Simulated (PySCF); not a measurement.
Constants of AtO, step by step

State: ²Π, doublet, unpaired electrons π ↑. De refers to At + O. ROHF-based CCSD(T) in PySCF 2.14 with At cc-pVTZ-PP with ECP60, O cc-pVTZ and At cc-pVQZ-PP with ECP60, O cc-pVQZ (frozen core orbitals: 10; scalar-relativistic core potentials). Correlation energies are extrapolated as n⁻³ (n = 3, 4), Hartree–Fock as (n+1)·exp(−9√n).

```tsv
Level	Re (Å)	ωe (cm⁻¹)	ωexe (cm⁻¹)	αe (cm⁻¹)	De (eV)
CCSD(T)/TZ	2.0163	591.2	4.04	0.00223	1.889
CCSD(T)/QZ	1.9994	606.8	3.96	0.00220	2.112
HF/CBS	2.0203	630.7	2.30	0.00146	-0.096
MP2/CBS	2.0155	572	2.77	n/a	2.007
CCSD/CBS	1.9901	619.5	3.51	0.00212	1.940
CCSD(T)/CBS	1.9939	614.3	3.93	0.00219	2.216
```

**Question.** How much is left between CCSD(T)/QZ and the basis-set limit, and how much do the triples give at the limit?

**Answer.** CCSD(T)/CBS less CCSD(T)/QZ: -5.5 mÅ in Re, +7.5 cm⁻¹ in ωe and +0.104 eV in De. CCSD(T)/CBS less CCSD/CBS: +3.8 mÅ in Re, -5.2 cm⁻¹ in ωe and +0.276 eV in De.

The T1 diagnostic is 0.064, large enough to doubt a single reference. The state was picked by a PBE0 search and need not be the measured ground state. Spin–orbit coupling, excitations beyond (T) and corrections to the Born–Oppenheimer picture are left out, and spin–orbit coupling matters for open p, d or f shells this heavy.

The whole job (state search and all basis sets along the bond) took about 10 min on 4 threads of Arm Neoverse V2 (shared host), peak memory 8.8 GiB.
